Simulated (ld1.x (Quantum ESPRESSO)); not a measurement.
## Plane-wave convergence, TM potential for tellurium (Te)

tellurium (Te), norm-conserving Troullier–Martins (Kleinman–Bylander form), made with ld1.x (Quantum ESPRESSO) 7.5 (PBE, fully relativistic). Core [Kr], reference 4d10 5s2 5p3.5 (charge +0.5). Waves: 5s (bound): rc 1.70 bohr; 5p (bound): rc 2.00 bohr; 4d (bound): rc 1.00 bohr. Local part: the d channel. Core correction: none.

Open shells are filled in proportion to 2j + 1 (rel_dist='average').

The pseudo-atom Hamiltonian at the reference potential is diagonalised in spherical Bessel functions j_l(qr) that vanish at 20 bohr, with q² up to the cutoff. All-electron valence levels (Ry): 5s -1.4053, 5p1/2 -0.7555, 5p3/2 -0.6923, 4d3/2 -3.4409, 4d5/2 -3.3331.

How do the lowest levels (Ry) of each channel move with the cutoff, and are there ghosts?

| cutoff (Ry) | s #1 | s #2 | p1/2 #1 | p1/2 #2 | p3/2 #1 | p3/2 #2 | p3/2 #3 | d3/2 #1 | d3/2 #2 | d5/2 #1 | f #1 | Σ f·Δε (mRy) |
| --- | --- | --- | --- | --- | --- | --- | --- | --- | --- | --- | --- | --- |
| 8 | -1.9562 | -1.3077 | -0.7461 | -0.0925 | -0.6842 | -0.0866 | 0.0216 | -0.3957 | -0.0236 | -0.3957 | 0.0338 | 30025.5 |
| 15 | -7.6940 | -1.3901 | -0.7535 | -0.0926 | -0.6913 | -0.0867 | 0.0216 | -0.9316 | -0.0398 | -0.9316 | 0.0338 | 24476.2 |
| 30 | -15.4884 | -1.4031 | -2.7538 | -0.7549 | -3.5421 | -0.6921 | -0.0861 | -2.1784 | -0.0609 | -2.1784 | 0.0338 | 11978.8 |
| 45 | -17.3945 | -1.4048 | -5.2561 | -0.7554 | -5.8751 | -0.6923 | -0.0862 | -2.9230 | -0.0726 | -2.9230 | 0.0338 | 4528.1 |
| 70 | -17.8249 | -1.4053 | -6.1878 | -0.7554 | -6.7403 | -0.6923 | -0.0862 | -3.3153 | -0.0796 | -3.3153 | 0.0337 | 604.6 |
| 100 | -17.8496 | -1.4053 | -6.3263 | -0.7554 | -6.8701 | -0.6923 | -0.0862 | -3.3718 | -0.0808 | -3.3718 | 0.0337 | 39.6 |
| 160 | -17.8516 | -1.4053 | -6.3304 | -0.7554 | -6.8736 | -0.6923 | -0.0862 | -3.3756 | -0.0809 | -3.3756 | 0.0337 | 1.2 |
| 230 | -17.8522 | -1.4053 | -6.3310 | -0.7554 | -6.8741 | -0.6923 | -0.0862 | -3.3757 | -0.0809 | -3.3757 | 0.0337 | 0.2 |
| 400 | -17.8522 | -1.4053 | -6.3311 | -0.7554 | -6.8742 | -0.6923 | -0.0862 | -3.3757 | -0.0809 | -3.3757 | 0.0337 | 0.0 |

Result: ghost states, extra bound levels that the all-electron valence spectrum of the same l lacks: s at -242.9 eV, p3/2 at -93.5 eV, p1/2 at -86.1 eV (a true bound ghost makes a file unfit for plane-wave use); 10 mRy is reached at 120 Ry and 1 mRy at 180 Ry.

Note: ghost states, extra bound levels that the all-electron valence spectrum of the same l lacks: s at -242.9 eV, p3/2 at -93.5 eV, p1/2 at -86.1 eV. A true bound ghost makes a file unfit for plane-wave use. The potential misses its own reference levels by up to 0.9 eV.

Run time: the calculation behind this took 1.9 s on one thread (processor not recorded).
